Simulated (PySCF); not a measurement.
## `C(C#C)[AsH2]`, C$_{3}$H$_{5}$As: shieldings with and without spin–orbit coupling

Structure with atom numbers: `[CH:1]#[C:2][CH2:3][AsH2:4]`. Hydrogens are named by the atom that carries them.

Method: GIAO shieldings at PBE0/pcJ-1 (dyall-v2z on As), gas phase, finite nuclei, PBE0-D3(BJ)/def2-SVP geometry; PySCF 2.14 with density-fitted X2C routines.

Equivalent atoms are averaged.

Isotropic shieldings, without relativity:
| atoms | σ (ppm) |
| --- | --- |
| As4 | 1590 |
| C1 | 108.0 |
| C2 | 96.6 |
| C3 | 177.6 |
| H(C1) | 29.10 |
| H(C3) | 29.48 |
| H(As4) | 27.75 |

Q: Give the shieldings of the two-component calculation and the changes.

A: 
| atoms | place against the nearest atom past Zn | scalar change | spin change | σ, full (ppm) |
| --- | --- | --- | --- | --- |
| As4 | itself | -7 | +215 | 1799 |
| C1 | 3 bonds away | 0.0 | +1.1 | 109.1 |
| C2 | 2 bonds away | -0.1 | +0.6 | 97.0 |
| C3 | bonded | -1.2 | +6.1 | 182.5 |
| H(C1) | 4 bonds away | -0.02 | +0.07 | 29.14 |
| H(C3) | 2 bonds away | -0.02 | -0.06 | 29.40 |
| H(As4) | bonded | -0.07 | +0.83 | 28.51 |

Scalar change: spin-free X2C less non-relativistic. Spin change: spin–orbit X2C less spin-free X2C; at a heavy nucleus it also holds the spin-dependent field terms, which shield all compounds of the element alike (a few ppm at F already). Among H and C the largest spin change is at C3 (bonded): shielded by 6.1 ppm, so its chemical shift falls against a spin-free estimate.

Q: How much does spin–orbit coupling lower the total energy, and what happens to the HOMO–LUMO gap?

A: With screened-nuclear spin–orbit coupling the energy falls by 1.4 eV, nearly all of it in the cores of the heavy atoms; the gap stays at 7.18 eV.

Timing: 3 timed runs behind this (PBE0/pcJ-1 As:dyall-v2z NMR shielding; inputs of 9 atoms) took 24 to 78 s of wall time each, on one thread of Intel Xeon Platinum 8488C. The hosts were shared, so the times are rough.
